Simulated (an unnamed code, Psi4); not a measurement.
Here is a job for the unnamed code.
Unnamed-code input:
```yaml
crystal:
  periodic: [false, false, false]
  atoms:
    - {symbol: C, position_ang: [0.00000000, 0.00000000, 0.00000000]}
    - {symbol: H, position_ang: [-0.02919909, 1.10223453, -0.00753304]}
    - {symbol: H, position_ang: [0.96917603, -0.52580274, 0.00772045]}
    - {symbol: H, position_ang: [-0.93997694, -0.57643180, -0.00018741]}
basis:
  gaussian:
    orbitals: def2-SVP
hamiltonian:
  xc: {name: wB97X-V}
total_charge: 1
accuracy: high
```

Question: Give the equivalent Psi4 input.

Answer: This is not unique; one that fits is 
```
memory 2 GB

molecule {
1 1
  C     0.00000000    0.00000000    0.00000000
  H    -0.02919909    1.10223453   -0.00753304
  H     0.96917603   -0.52580274    0.00772045
  H    -0.93997694   -0.57643180   -0.00018741
}

set basis def2-svp
set scf_type pk
set puream true
set d_convergence 1e-8
set dft_radial_points 99
set dft_spherical_points 590

energy('wb97x-v')
print_variables()
```

Both were run: the unnamed code gave -39.433399 Eh and Psi4 -39.433399 Eh, 0.000 mEh apart.
